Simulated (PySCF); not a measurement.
# MP2, SCS-MP2 and SOS-MP2 from spin components

System: H$_{2}$N, charge -1, singlet, geometry from GFN2-xTB (a state made from the parent by changing its charge). Level: MP2/def2-SVPD in PySCF. Sums are taken with unrounded values, so a last digit can differ.

Input for PySCF:
```python
from pyscf import gto, scf, mp

mol = gto.M(
    atom='''
N     0.00830871    0.14420838    0.03600876
H    -0.83900747   -0.45692595   -0.13059056
H     0.78084648   -0.55253269   -0.12147079
''',
    basis='def2-svpd',
    charge=-1,
    verbose=4,
)

mf = scf.RHF(mol)
mf.kernel()

pt = mp.MP2(mf)
pt.kernel()
print('E(MP2) = %.10f' % pt.e_tot)
```

It gave an SCF energy of -55.475136 Eh, a same-spin correlation energy of -0.054320 Eh and an opposite-spin one of -0.164394 Eh.

Question: Work out the MP2, SCS-MP2 (6/5 and 1/3) and SOS-MP2 (1.3 and 0) correlation and total energies.

Answer: MP2: -0.164394 + (-0.054320) = -0.218714 Eh, total -55.693851 Eh, as the program printed. SCS-MP2: 1.2 × (-0.164394) + (-0.054320)/3 = -0.215380 Eh, total -55.690516 Eh. SOS-MP2: 1.3 × (-0.164394) = -0.213713 Eh, total -55.688849 Eh. Opposite spins carry 75 % of the MP2 correlation; same-spin pairs are already kept apart by exchange.
